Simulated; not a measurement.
The numbers below are computed, except where a source is named.
All-electron atom: Rf+ in [Rn] 5f14 6d2 7s1 (not the ground configuration). Code: a radial shooting solver on a logarithmic mesh with Libxc functionals. Model: scalar-relativistic Kohn-Sham, LDA (Slater exchange, Perdew-Wang correlation), spin-unpolarised, spherical densities, finite nucleus; Fermi nuclear charge, rms radius 5.95 fm (estimated from 0.836 A^(1/3) + 0.57 fm). Some entries of the table are withheld. Estimate them.

| orbital | occ. | eigenvalue (hartree) | <r^2> (bohr^2) | <1/r> (bohr^-1) |
|---|---|---|---|---|
| 1s | 2 | -5789.478 | 0.0001814 | 156.1 |
| 2s | 2 | -1137.944 | 0.002663 | 36.89 |
| 2p | 6 | -897.2099 | 0.002578 | 28.35 |
| 3s | 2 | -298.3819 | 0.01715 | 13.39 |
| 3p | 6 | -233.3297 | 0.01950 | (1) |
| 3d | 10 | -187.3003 | 0.01646 | 10.07 |
| 4s | 2 | -81.46767 | 0.07727 | 5.873 |
| 4p | 6 | -60.33419 | 0.09399 | 4.961 |
| 4d | 10 | -42.80315 | 0.1014 | 4.465 |
| 4f | 14 | (2) | 0.09410 | 4.123 |
| 5s | 2 | -19.51321 | 0.3081 | 2.749 |
| 5p | 6 | -12.62245 | 0.4035 | 2.306 |
| 5d | 10 | -6.48780 | 0.5374 | 1.945 |
| 6s | 2 | (3) | 1.454 | 1.173 |
| 6p | 6 | (4) | 2.398 | 0.8890 |
| 5f | 14 | -0.90847 | (5) | (6) |
| 7s | 1 | -0.44881 | 10.49 | 0.4090 |
| 6d | 2 | -0.32709 | 7.418 | 0.5113 |

Answer. 
(1) 3p <1/r> (bohr^-1): 11.04
(2) 4f eigenvalue (hartree): -25.52565
(3) 6s eigenvalue (hartree): -3.10689
(4) 6p eigenvalue (hartree): -1.49803
(5) 5f <r^2> (bohr^2): 1.071
(6) 5f <1/r> (bohr^-1): 1.407

Cost: the calculation behind this took 0.26 s of wall time on one thread (processor not recorded).
